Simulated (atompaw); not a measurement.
**Logarithmic derivatives: F (Z = 9), PAW (atompaw)**

atompaw 4.2.0.5 input, output lines left out:

```
F 9
GGA-PBE scalarrelativistic loggrid 1500 logderivrange -4 5 226
2 2 0 0 0 0
2 0 1.5
2 1 5.5
0 0 0
c
v
v
1
1.85 1.70 1.65 1.75
y
1.9
n
y
-0.1
n
custom rrkj vanderbiltortho besselshape
2 -0.5 troulliermartins
1.85
1.85
1.85
1.85
```

The phase is arctan(r·u′/u) with u = r·R(r), unwrapped; energies in Ry, scanned from -4 to 5 Ry. A pole is an energy at which the radial function vanishes at the test radius. The pseudo phase is shifted by a multiple of π to meet the all-electron one at the reference energy, and phase errors are pseudo minus all-electron; the curves can meet again beyond the range given. Levels narrower than the energy grid can be missing from the lists of poles.

Q: For each channel, where are the poles, and over which energies does the pseudopotential scatter like the atom?

A:

```tsv
channel	radius (bohr)	reference energy (Ry)	poles, all-electron	poles, pseudo	unbroken range about the reference energy with phases within 0.05 rad	phase error 1 Ry above the reference energy (rad)
s	1.86	-2.22	-1.77	-1.77	the whole range	+0.001
p	1.86	-0.83	-0.30	-0.30	below 3.4	-0.000
```

Phases in the s channel:

```
E (Ry)  all-electron  pseudo
 -4.00         1.221   1.224
 -3.52         1.152   1.156
 -3.04         0.989   0.993
 -2.56         0.149   0.155
 -2.08        -1.366  -1.366
 -1.60        -1.630  -1.629
 -1.12        -1.731  -1.730
 -0.64        -1.797  -1.795
 -0.16        -1.854  -1.852
  0.32        -1.914  -1.913
  0.80        -1.987  -1.986
  1.28        -2.086  -2.085
  1.76        -2.233  -2.233
  2.24        -2.475  -2.475
  2.72        -2.886  -2.880
  3.20        -3.440  -3.424
  3.68        -3.896  -3.875
  4.16        -4.170  -4.149
  4.64        -4.332  -4.312
```

Time and hardware: the atompaw run behind this took 1.6 s (wall time) on one thread (processor not recorded).
